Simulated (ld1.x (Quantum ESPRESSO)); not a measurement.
## Which change was made? (Ac, TM)

```
Element                 : actinium
Generator               : ld1.x (Quantum ESPRESSO) 7.5
Type                    : norm-conserving Troullier–Martins (Kleinman–Bylander form)
Functional              : PBE
Relativity              : scalar-relativistic
Frozen core             : [Xe] 4f14 5d10
Valence charge          : 11
Reference configuration : 5f0 6s2 6p6 6d1 7s0.5 7p0 (charge +1.5)
Partial waves           : 6s (bound): rc 2.20 bohr; 6p (bound): rc 1.75 bohr; 5f (bound, empty): rc 2.15 bohr; 6d (bound): rc 2.80 bohr
Local potential         : the d channel
Core correction         : none
```

Occupied shells without a wave of their own: 7s. They enter only through the test configuration that unscreens the potential.

Cutoffs, loose and tight: the cutoffs (Ry, on a coarse ladder) from which the occupation-weighted sum of valence levels, in a spherical-Bessel basis at the reference potential, stays within 10 and 1 mRy of its value at 400 Ry. They do not see the model core or the augmentation charge, which bear on the density cutoff. Test errors are all-electron minus pseudo excitation energies from the reference, over the configurations 5f0 6s2 6p6 6d1 7s2 7p0; 5f0 6s2 6p6 6d1 7s1 7p0; 5f0 6s2 6p6 6d1 7s0 7p0; 5f0 6s2 6p5 6d1 7s2 7p0; 5f0 6s2 6p6 6d0 7s2 7p1; 5f0 6s2 6p6 6d0 7s2 7p0; 5f1 6s2 6p6 6d0 7s2 7p0; variants that change the core or the reference have their own tests. The largest error is taken over the tests solved by every variant that gives reliable tests at all, those not shown here included: 5f0 6s2 6p5 6d1 7s2 7p0; 5f0 6s2 6p6 6d0 7s2 7p0; 5f0 6s2 6p6 6d0 7s2 7p1; 5f0 6s2 6p6 6d1 7s0 7p0; 5f0 6s2 6p6 6d1 7s1 7p0; 5f0 6s2 6p6 6d1 7s2 7p0.

The base gives: outcome: generated, misses its reference levels by 0.59 eV; cutoff, loose: 40 Ry; cutoff, tight: 70 Ry; bound ghosts: none; largest test error (meV): +1071.

Problem. After one change the result is: outcome: generated, misses its reference levels by 0.99 eV; cutoff, loose: 40 Ry; cutoff, tight: 50 Ry; bound ghosts: none; largest test error (meV): +1702. Which change was it?
A. all radii scaled by about 0.78 (s 1.72, p 1.38, d 2.20, f 1.68 bohr)
B. all radii scaled by about 0.88 (s 1.92, p 1.54, d 2.46, f 1.88 bohr)
C. all radii scaled by about 1.20 (s 2.64, p 2.10, d 3.36, f 2.58 bohr)
D. all radii scaled by about 1.10 (s 2.42, p 1.92, d 3.08, f 2.36 bohr)

Solution. D. The others give: all radii scaled by about 1.20 (s 2.64, p 2.10, d 3.36, f 2.58 bohr) → outcome: generated, misses its reference levels by 1.28 eV; cutoff, loose: 35 Ry; cutoff, tight: 45 Ry; bound ghosts: none; largest test error (meV): +2127 | all radii scaled by about 0.88 (s 1.92, p 1.54, d 2.46, f 1.88 bohr) → outcome: generated, misses its reference levels by 0.44 eV; cutoff, loose: 80 Ry; cutoff, tight: 140 Ry; bound ghosts: none; largest test error (meV): +809 | all radii scaled by about 0.78 (s 1.72, p 1.38, d 2.20, f 1.68 bohr) → outcome: generated; bound ghosts: not determined; largest test error (meV): 7 of 7 tests not solved or not reliable.

Timing: 5 timed runs behind this took 4.5 to 11 s of wall time each (median 4.6 s), on one thread (processor not recorded).
